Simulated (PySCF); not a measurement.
Method used: delta-SCF UKS SCAN, pcX-2 on the ionised atom, pcseg-1 elsewhere, spin-free X2C (PySCF 2.14.0). Geometries: GFN2-xTB; isolated species, one conformer each. Kα1 is taken as the energy difference of the 1s-hole and 2p3/2-hole states at the ground state's geometry. The 2p values aren't plain energy differences: one relaxed spin-free 2p hole is combined with a matrix within the shell (ground-state 2p orbital-energy differences and spin–orbit coupling). 2p3/2, the mean of its two sublevels, lies a third of the splitting below the shell's mean and 2p1/2 two thirds above it; the statistical areas are 2:1.

```csv
site,Si 2p3/2 (eV)
silicon in `C(C[SiH2]C#C)#N`,107.71
silicon in `F[Si](F)(F)F`,111.79
silicon in `C=CO[SiH2]Cl`,108.39
```

Task: What are the Si 1s binding energies, and the Kα1 emission energies that follow?

Result: 
```json
{"site": "silicon in `C(C[SiH2]C#C)#N`", "bonded to": "2 C and 2 H", "1s (eV)": "1847.54", "2p3/2 (eV)": "107.71", "Kα1 = 1s − 2p3/2 (eV)": "1739.83"}
{"site": "silicon in `C=CO[SiH2]Cl`", "bonded to": "O, Cl and 2 H", "1s (eV)": "1848.39", "2p3/2 (eV)": "108.39", "Kα1 = 1s − 2p3/2 (eV)": "1740.00"}
{"site": "silicon in `F[Si](F)(F)F`", "bonded to": "4 F", "1s (eV)": "1852.22", "2p3/2 (eV)": "111.79", "Kα1 = 1s − 2p3/2 (eV)": "1740.43"}
```

Ranges: 1s 4.68 eV, 2p3/2 4.08 eV, Kα1 0.60 eV. A straight-line fit of 1s on 2p3/2 has slope 1.14.

Timing: 3 timed runs behind this (inputs of 5 to 11 atoms) took 6.6 s to 2.5 min of wall time each, on one thread of Intel Xeon at 2.5 GHz (where recorded). Some hosts were shared, so the times are rough.
